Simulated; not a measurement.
Cu V, 25 electrons, occupied as [Ar] 3d7. Method: scalar-relativistic Kohn-Sham, OLYP, spin-polarised, spherical densities, point nucleus; open shells are filled with parallel spins first; computed with a radial shooting solver on a logarithmic mesh with Libxc functionals.

Normalised radial functions P(r) = r R(r), r in bohr:

```
   r/bohr * 3d up, o 3d down (the largest magnitude, 1.11, reaches the edge; | marks zero, & curves that meet)
 0.005016 &
 0.006377 &
 0.008042 &
  0.01022 &
  0.01289 &
  0.01639 &
  0.02083 &
  0.02628 &
   0.0334 &
  0.04212 |&
  0.05355 |&
  0.06808 | &
  0.08585 |   &
   0.1091 |      &
   0.1376 |          o*
    0.175 |                 &
   0.2224 |                         &
   0.2805 |                                  o*
   0.3566 |                                           o*
   0.4497 |                                                  o*
   0.5717 |                                                     o*
    0.721 |                                                   &
   0.9166 |                                            &
    1.165 |                                *o
    1.469 |                     *o
    1.868 |           *o
    2.356 |    *o
    2.995 | &
```

3d up: eigenvalue -73.096 eV, 0 radial nodes, <r> = 0.795 bohr, 90 % of the charge inside 1.32 bohr. 3d down: eigenvalue -68.845 eV, 0 radial nodes, <r> = 0.813 bohr, 90 % of the charge inside 1.36 bohr.

Timing: the run behind this took 0.17 s on one thread (processor not recorded).
